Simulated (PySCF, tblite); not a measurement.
Isomers of C3H13FSSi3, one GFN2-xTB conformer each. Single-point energies are computed at PBE0/pcSseg-1 (PySCF, gas phase, no added dispersion term), electronic only.

| SMILES | GFN2-xTB relative energy (kJ/mol) |
| --- | --- |
| C[C@H](S)C[SiH2][SiH2][SiH2]F | 23.0 |
| F[C@H]([SiH3])C[SiH2]CS[SiH3] | 106.7 |
| CS[SiH2][SiH2]C[C@H](F)[SiH3] | 126.7 |
| F[C@@H]([SiH3])CC[SiH2]S[SiH3] | 2.1 |
| C[C@H](F)C[SiH2][SiH2]S[SiH3] | 0.0 |
| CS[C@@](F)([SiH3])C[SiH2][SiH3] | 208.0 |

Conformers: `[CH3:1][C@H:2]([SH:3])[CH2:4][SiH2:5][SiH2:6][SiH2:7][F:8]` with C1–C2–S3–H -65°, C1–C2–C4–Si5 175°, C2–C4–Si5–Si6 47°, C4–Si5–Si6–Si7 42°, Si5–Si6–Si7–F8 -32°; `[F:1][C@H:2]([SiH3:3])[CH2:4][SiH2:5][CH2:6][S:7][SiH3:8]` with F1–C2–C4–Si5 -54°, C2–C4–Si5–C6 -179°, C4–Si5–C6–S7 158°, Si5–C6–S7–Si8 70°; `[CH3:1][S:2][SiH2:3][SiH2:4][CH2:5][C@H:6]([F:7])[SiH3:8]` with C1–S2–Si3–Si4 61°, S2–Si3–Si4–C5 151°, Si3–Si4–C5–C6 61°, Si4–C5–C6–F7 -54°; `[F:1][C@@H:2]([SiH3:3])[CH2:4][CH2:5][SiH2:6][S:7][SiH3:8]` with F1–C2–C4–C5 63°, C2–C4–C5–Si6 180°, C4–C5–Si6–S7 -60°, C5–Si6–S7–Si8 -175°; `[CH3:1][C@H:2]([F:3])[CH2:4][SiH2:5][SiH2:6][S:7][SiH3:8]` with C1–C2–C4–Si5 177°, C2–C4–Si5–Si6 -60°, C4–Si5–Si6–S7 -162°, Si5–Si6–S7–Si8 -176°; `[CH3:1][S:2][C@@:3]([F:4])([SiH3:5])[CH2:6][SiH2:7][SiH3:8]` with C1–S2–C3–F4 -41°, S2–C3–C6–Si7 171°, C3–C6–Si7–Si8 -56°.

**Question.** What does PBE0/pcSseg-1 give for the same structures?

**Answer.** 
```csv
SMILES,PBE0/pcSseg-1 E (Eh),PBE0/pcSseg-1 (kJ/mol),GFN2-xTB (kJ/mol),point group
C[C@H](S)C[SiH2][SiH2][SiH2]F,-1487.88246,0.0,23.0,C1
C[C@H](F)C[SiH2][SiH2]S[SiH3],-1487.87859,10.1,0.0,C1
F[C@@H]([SiH3])CC[SiH2]S[SiH3],-1487.86140,55.3,2.1,C1
CS[SiH2][SiH2]C[C@H](F)[SiH3],-1487.83457,125.7,126.7,C1
F[C@H]([SiH3])C[SiH2]CS[SiH3],-1487.82521,150.3,106.7,C1
CS[C@@](F)([SiH3])C[SiH2][SiH3],-1487.80228,210.5,208.0,C1
```

GFN2-xTB puts C[C@H](F)C[SiH2][SiH2]S[SiH3] lowest instead; measured from each level's own lowest isomer, the values differ by up to 53.2 kJ/mol (F[C@@H]([SiH3])CC[SiH2]S[SiH3]: 2.1 against 55.3). As drawn, the lowest has an S–H bond and an Si–F bond, which the highest lacks. Neighbours about 10 kJ/mol apart or less (C[C@H](S)C[SiH2][SiH2][SiH2]F and C[C@H](F)C[SiH2][SiH2]S[SiH3]) can change places with a better method, another conformer or zero-point energy.

**Question.** Which frontier levels, dipoles and rotational constants go with these structures?

**Answer.** 
| SMILES | HOMO (eV, PBE0/pcSseg-1) | LUMO (eV) | dipole (D) | A, B, C (MHz) |
| --- | --- | --- | --- | --- |
| C[C@H](S)C[SiH2][SiH2][SiH2]F | -6.90 | -1.10 | 0.88 | 1222, 612.3, 510.9 |
| C[C@H](F)C[SiH2][SiH2]S[SiH3] | -7.03 | -0.46 | 2.83 | 2481, 366.2, 327.6 |
| F[C@@H]([SiH3])CC[SiH2]S[SiH3] | -7.28 | -0.06 | 1.07 | 2283, 318.5, 288.5 |
| CS[SiH2][SiH2]C[C@H](F)[SiH3] | -6.49 | -0.35 | 3.36 | 2747, 359.7, 338.4 |
| F[C@H]([SiH3])C[SiH2]CS[SiH3] | -6.64 | 0.09 | 1.62 | 2939, 300.3, 281.1 |
| CS[C@@](F)([SiH3])C[SiH2][SiH3] | -6.67 | -0.07 | 0.88 | 1535, 563.7, 525.7 |

**Question.** What happens when harmonic zero-point energies from GFN2-xTB frequencies are added?

**Answer.** 
```
                         SMILES  ZPE (kJ/mol)  electronic (kJ/mol)  with ZPE (kJ/mol)
  C[C@H](S)C[SiH2][SiH2][SiH2]F         375.7                  0.0                0.0
  C[C@H](F)C[SiH2][SiH2]S[SiH3]         377.9                 10.1               12.4
 F[C@@H]([SiH3])CC[SiH2]S[SiH3]         371.8                 55.3               51.4
  CS[SiH2][SiH2]C[C@H](F)[SiH3]         372.5                125.7              122.6
  F[C@H]([SiH3])C[SiH2]CS[SiH3]         367.3                150.3              141.9
CS[C@@](F)([SiH3])C[SiH2][SiH3]         362.3                210.5              197.1
```

The zero-point energies span 15.6 kJ/mol. The order is unchanged.

Wall time of the runs with 21 atoms in the input: PBE0/pcSseg-1 NMR shielding in PySCF (6 runs), 48 s to 3.6 min each. They ran on one thread of various Arm Neoverse and Intel Xeon processors. The times give a sense of scale. The hosts were shared, so the times are rough.
